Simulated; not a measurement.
The numbers below are computed, except where a source is named.
Minus the highest occupied eigenvalue as an estimate of the ionisation energy, C to C5+. The LB94 potential has the -1/r tail that LDA and GGA lack but no energy functional. Level of theory: Dirac Kohn-Sham, LB94 model potential, spin-unpolarised, spherical densities, finite nucleus; open shells fill j = l - 1/2 first; Fermi nuclear charge, rms radius 2.4702 fm (a radial shooting solver on a logarithmic mesh with Libxc functionals).

| species | configuration | HOMO | -e(HOMO) (eV) | <r> (bohr) | IE, NIST (eV) | kind |
|---|---|---|---|---|---|---|
| C | [He] 2s2 2p2 | 2p1/2 | 10.168 | 1.71 | 11.260 | exp. |
| C+ | [He] 2s2 2p1 | 2p1/2 | 22.995 | 1.46 | 24.383 | exp. |
| C2+ | [He] 2s2 | 2s1/2 | 46.328 | 1.37 | 47.888 | exp. |
| C3+ | [He] 2s1 | 2s1/2 | 63.023 | 1.27 | 64.494 | exp. |
| C4+ | [He] | 1s1/2 | 382.13 | 0.268 | 392.09 | theory |
| C5+ | 1s1 | 1s1/2 | 466.18 | 0.254 | 489.99 | theory |

Reference values: NIST Atomic Spectra Database (exp. = measured, semi-emp. = semi-empirical, theory = theoretical value adopted there). Spin polarisation and multiplet splitting are left out.

Beside tabulated values, note that spin-unpolarised runs miss the spin-polarisation part of the exchange energy of open shells.

Cost: 6 timed runs behind this needed 0.02 to 3.5 s of wall time each (median 0.03 s), on one thread (processor not recorded).
